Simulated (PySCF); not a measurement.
# Gd(CN)3 at several levels of theory

Computed with PySCF 2.14.0 (density fitting, no spin-orbit coupling) at the geometry relaxed with PBE0:

```xyz
7
Gd(CN)3 (singlet in the valence; each metal's 4f electrons, 7 of them, lie in its core potential, out of spins and levels)
Gd    0.0000    0.0000    0.0000
C     2.3711    0.0000    0.0000
N     3.5378    0.0000    0.0000
C    -1.1856    2.0535    0.0000
N    -1.7689    3.0638    0.0000
C    -1.1856   -2.0535    0.0000
N    -1.7689   -3.0638    0.0000
```

| level | basis | state | HOMO (eV) | gap (eV) | charge on Gd1 (e) | population of f-type functions on Gd1 (polarisation alone where 4f lies in the core) | dipole about the centre of mass (D) | largest force component (eV/Å) |
| --- | --- | --- | --- | --- | --- | --- | --- | --- |
| PBE0 | Gd lcecp-1-SVP with ECP53, C def2-SVP, N def2-SVP | singlet | -9.81 | 6.05 | 1.44 | 0.04 | 0.00 | 0.01 |
| PBE0 | Gd lcecp-1-TZVP with ECP53, C def2-TZVP, N def2-TZVP | singlet | -9.90 | 6.07 | 1.76 | 0.03 | 0.00 | 0.93 |

In the lcecp rows the 4f levels are missing from HOMO and gap, and the state counts the valence alone.

Charges are Mulliken's, which hang on the basis. The relaxation used the grid (50, 194), these runs (75, 302) or, all-electron (x2c bases, spin-free X2C Hamiltonian), (99, 590).

**Question.** A further run in the first row's basis gives HOMO (eV) -7.96, gap (eV) 3.49, charge on Gd1 (e) 1.17, population of f-type functions on Gd1 (polarisation alone where 4f lies in the core) 0.03, dipole about the centre of mass (D) 0.00, largest force component (eV/Å) 1.63. Which level was it?
A. BLYP
B. B3LYP

**Answer.** A. The others give HOMO -9.50 eV (B3LYP).

In the first row's basis the gap widens with exact exchange: 3.5 eV for BLYP (none); 5.4 to 6.1 eV for B3LYP, PBE0 (a fixed share).

A frequency check found unstable modes (1, the lowest at -20 cm⁻¹), so the relaxed geometry is a saddle point, or these are noise. An lcecp potential fixes the number of 4f electrons, so in runs with it no electron can move into or out of that shell.

Time and hardware: 4 timed runs behind this (inputs of 7 atoms) took 6.7 to 22 s of wall time each, on 2 threads of Arm Neoverse V1. The hosts were shared, so the times are rough.
